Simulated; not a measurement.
Kinetic energies: the exact non-interacting value of the Kohn-Sham orbitals and orbital-free approximations, as 100 (|E| - |E exact|)/|E exact|, negative where the magnitude is too small. Species: Fr [Rn] 7s1; Ir4+ [Xe] 4f14 5d5; Lr62+ [Kr] 4d5; Zn2+ [Ar] 3d10; Mo [Kr] 4d5 5s1. Method: non-relativistic Kohn-Sham, exchange-only PBE, spin-polarised, spherical densities, point nucleus; computed with a radial shooting solver on a logarithmic mesh with Libxc functionals. Every spin shell is full or empty, so the densities are truly spherical. Functionals are evaluated on that one density, not self-consistently.

exact (hartree): Fr 22474.3; Ir4+ 16801.8; Lr62+ 30444.6; Zn2+ 1776.80; Mo 3975.05
Thomas-Fermi: Fr -4.48; Ir4+ -4.70; Lr62+ -4.88; Zn2+ -6.36; Mo -5.57
von Weizsacker: Fr -65.59; Ir4+ -64.11; Lr62+ -63.67; Zn2+ -50.62; Mo -55.96
TF + vW: Fr +29.93; Ir4+ +31.20; Lr62+ +31.45; Zn2+ +43.02; Mo +38.47
TF + vW/9: Fr -0.65; Ir4+ -0.71; Lr62+ -0.85; Zn2+ -0.87; Mo -0.68
TF + vW/5: Fr +2.40; Ir4+ +2.48; Lr62+ +2.38; Zn2+ +3.52; Mo +3.24
LC94: Fr +0.04; Ir4+ 0.00; Lr62+ -0.15; Zn2+ -0.11; Mo +0.08
revAPBEK: Fr +0.19; Ir4+ +0.17; Lr62+ +0.02; Zn2+ +0.22; Mo +0.34
Perdew 92: Fr -0.65; Ir4+ -0.70; Lr62+ -0.84; Zn2+ -0.86; Mo -0.67
Pearson: Fr -0.80; Ir4+ -0.87; Lr62+ -1.04; Zn2+ -1.30; Mo -0.97
LKT: Fr +15.43; Ir4+ +16.14; Lr62+ +16.29; Zn2+ +23.37; Mo +20.54
DePristo-Kress: Fr -0.18; Ir4+ -0.22; Lr62+ -0.35; Zn2+ -0.20; Mo -0.06
Ernzerhof: Fr -0.45; Ir4+ -0.49; Lr62+ -0.60; Zn2+ -0.48; Mo -0.37

Time and hardware: 5 timed runs behind this needed 0.16 to 0.32 s of wall time each (median 0.21 s), on one thread (processor not recorded).
